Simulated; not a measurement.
Values are calculated unless marked as measured or tabulated.
The neptunium ion Np46+, 47 electrons, occupied as [Kr] 4d10 4f1. Level of theory: Dirac Kohn-Sham, LB94 model potential, spin-unpolarised, spherical densities, finite nucleus; open shells fill j = l - 1/2 first; Fermi nuclear charge, rms radius 5.7436 fm (a radial shooting solver on a logarithmic mesh with Libxc functionals).

Unscreened Slater integrals over Kohn-Sham orbitals (cm^-1). Large and small components are both included. Empty in this configuration: 4f7/2.

integral,value
"F0(4f5/2,4f5/2)",683120
"F2(4f5/2,4f5/2)",365770
"F4(4f5/2,4f5/2)",239750
"F0(4f5/2,4d5/2)",640220
"F2(4f5/2,4d5/2)",315430
"F4(4f5/2,4d5/2)",203580
"G1(4f5/2,4d5/2)",309600
"G3(4f5/2,4d5/2)",216560
"G5(4f5/2,4d5/2)",159990
"F0(4f5/2,4d3/2)",649590
"F2(4f5/2,4d3/2)",322090
"G1(4f5/2,4d3/2)",326690
"G3(4f5/2,4d3/2)",226570
"F0(4f5/2,4p3/2)",635460
"F2(4f5/2,4p3/2)",314930
"G2(4f5/2,4p3/2)",236590
"G4(4f5/2,4p3/2)",176090
"F0(4f5/2,4f7/2)",678970
"F2(4f5/2,4f7/2)",364190
"F4(4f5/2,4f7/2)",238870
"G2(4f5/2,4f7/2)",359870
"G4(4f5/2,4f7/2)",236160
"G6(4f5/2,4f7/2)",173230
"F0(4d5/2,4d5/2)",616020
"F2(4d5/2,4d5/2)",312980
"F4(4d5/2,4d5/2)",212920
"F0(4d5/2,4d3/2)",623900
"F2(4d5/2,4d3/2)",315920
"G2(4d5/2,4d3/2)",313190
"G4(4d5/2,4d3/2)",213150
"F0(4d5/2,4p3/2)",611540
"F2(4d5/2,4p3/2)",311770
"G1(4d5/2,4p3/2)",384050
"G3(4d5/2,4p3/2)",246760
"F0(4d5/2,4f7/2)",636910
"F2(4d5/2,4f7/2)",315730
"F4(4d5/2,4f7/2)",204420
"G1(4d5/2,4f7/2)",313630
"G3(4d5/2,4f7/2)",219290
"G5(4d5/2,4f7/2)",162000
"F0(4d3/2,4d3/2)",632250
"F2(4d3/2,4d3/2)",319660
"F0(4d3/2,4p3/2)",619100
"F2(4d3/2,4p3/2)",313860
"G1(4d3/2,4p3/2)",379990
"G3(4d3/2,4p3/2)",245120
"F0(4d3/2,4f7/2)",646100
"F2(4d3/2,4f7/2)",322200
"G3(4d3/2,4f7/2)",226460
"G5(4d3/2,4f7/2)",166660
"F0(4p3/2,4p3/2)",609050
"F2(4p3/2,4p3/2)",315670
"F0(4p3/2,4f7/2)",632300
"F2(4p3/2,4f7/2)",315430
"G2(4p3/2,4f7/2)",239530
"G4(4p3/2,4f7/2)",178110
"F0(4f7/2,4f7/2)",674940
"F2(4f7/2,4f7/2)",362750
"F4(4f7/2,4f7/2)",238110
"F6(4f7/2,4f7/2)",174670

The calculation behind this took 0.23 s of wall time on one thread (processor not recorded).
